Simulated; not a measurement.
Ligand exchange: C2H5BrSi + C4H11N → C2H7NSi + C4H9Br

Species: C2H5BrSi `C=C[SiH2]Br`, singlet; C4H11N (butylamine) `CCCCN`, singlet; C2H7NSi `C=C[SiH2]N`, singlet; C4H9Br (1-bromobutane) `CCCCBr`, singlet. The partners trade Br for NH2: Si–Br and C–NH2 bonds give way to Si–NH2 and C–Br.

Shapes, held fixed at every level: PBE0-D4/def2-TZVP. Flexible molecules stand in one conformer, not always the lowest. Programs: an electronic-structure code. Electronic energies: no zero-point or thermal term.

```json
{"level": "HF/def2-TZVPP", "kind": "Hartree–Fock", "ΔE (kJ/mol)": "+23.3", "less CCSD(T)/def2-TZVPP": "+5.2"}
{"level": "PBE-D4/def2-TZVPP", "kind": "GGA", "ΔE (kJ/mol)": "+22.5", "less CCSD(T)/def2-TZVPP": "+4.4"}
{"level": "r2SCAN-D4/def2-TZVPP", "kind": "meta-GGA", "ΔE (kJ/mol)": "+20.1", "less CCSD(T)/def2-TZVPP": "+2.0"}
{"level": "B3LYP-D4/def2-TZVPP", "kind": "global hybrid", "ΔE (kJ/mol)": "+18.1", "less CCSD(T)/def2-TZVPP": "0.0"}
{"level": "PBE0-D4/def2-TZVPP", "kind": "global hybrid", "ΔE (kJ/mol)": "+24.9", "less CCSD(T)/def2-TZVPP": "+6.8"}
{"level": "MP2/def2-TZVPP", "kind": "perturbation theory", "ΔE (kJ/mol)": "+17.3", "less CCSD(T)/def2-TZVPP": "-0.8"}
{"level": "CCSD/def2-TZVPP", "kind": "coupled cluster or CI", "ΔE (kJ/mol)": "+19.1", "less CCSD(T)/def2-TZVPP": "+1.0"}
{"level": "CCSD(T)/def2-TZVPP", "kind": "coupled cluster or CI", "ΔE (kJ/mol)": "+18.1", "less CCSD(T)/def2-TZVPP": "0.0"}
```

The highest level, CCSD(T)/def2-TZVPP, gives ΔE = +18.1 kJ/mol; the levels span +17.3 to +24.9. The column of differences is taken from that level and isn't an error. No measured value is set beside it here. Relativity is left out for Br. Outer-core shells of Br are correlated, in sets that cover them unevenly.

Time and hardware: 23 timed runs behind this (inputs of 9 to 16 atoms) took 1.8 s to 5.3 min of wall time each (median 6.5 s), on 2 to 4 threads of various AMD EPYC and Intel Xeon processors (where recorded), plus one NVIDIA H100 GPU for 6 of the runs. Some hosts and some GPUs were shared, and the program was a development build.
